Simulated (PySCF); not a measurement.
Highest occupied level (eV) of eight silicon and germanium compounds: PBE beside r2SCAN, computed with PySCF for isolated molecules in the bases named; differences from unrounded values. The eight are the first of their class met in an unordered collection, after screening for sound electronic states; none was chosen by its value. Each molecule has one DFT geometry for both levels.

| molecule | basis | r2SCAN |
|---|---|---|
| C2H8BClSi, SMILES CB(C)[SiH2]Cl | def2-TZVP | -6.69 |
| C₂H₈ClNSi, SMILES C[Si](C)(N)Cl | def2-TZVP | -6.55 |
| Si(H)2(Me)(NHMe) (C2H9NSi), SMILES N(C)[SiH2]C | def2-TZVP | -5.52 |
| H7NO2Si2, SMILES O[Si]([SiH3])(O)N | def2-TZVP | -6.45 |
| C₃H₆O₂Si, SMILES C#C[Si](C)(O)O | def2-TZVP | -7.20 |
| C2H9FOSi2, SMILES C[Si@H](O)[C@H](F)[SiH3] | def2-TZVP | -7.03 |
| C₃H₁₃NSi₂, SMILES NC([SiH3])(CC)[SiH3] | def2-TZVP | -5.60 |
| C3H9NSi, SMILES C/N=C/[SiH2]C | def2-TZVP | -5.96 |

**Question.** Estimate the PBE values and say how PBE differs from r2SCAN over the set. (Estimate from the structure and the level; the computed values follow.)

**Answer.** 
```
molecule                                          PBE  difference
----------------------------------------------  -----  ----------
C2H8BClSi, SMILES CB(C)[SiH2]Cl                 -6.43        0.26
C₂H₈ClNSi, SMILES C[Si](C)(N)Cl                 -6.22        0.32
Si(H)2(Me)(NHMe) (C2H9NSi), SMILES N(C)[SiH2]C  -5.25        0.27
H7NO2Si2, SMILES O[Si]([SiH3])(O)N              -6.17        0.28
C₃H₆O₂Si, SMILES C#C[Si](C)(O)O                 -6.92        0.27
C2H9FOSi2, SMILES C[Si@H](O)[C@H](F)[SiH3]      -6.73        0.30
C₃H₁₃NSi₂, SMILES NC([SiH3])(CC)[SiH3]          -5.37        0.23
C3H9NSi, SMILES C/N=C/[SiH2]C                   -5.68        0.28
```
PBE lies below r2SCAN in 0 and above it in 8 of the eight; the mean signed difference is 0.28 and the largest 0.32 eV.
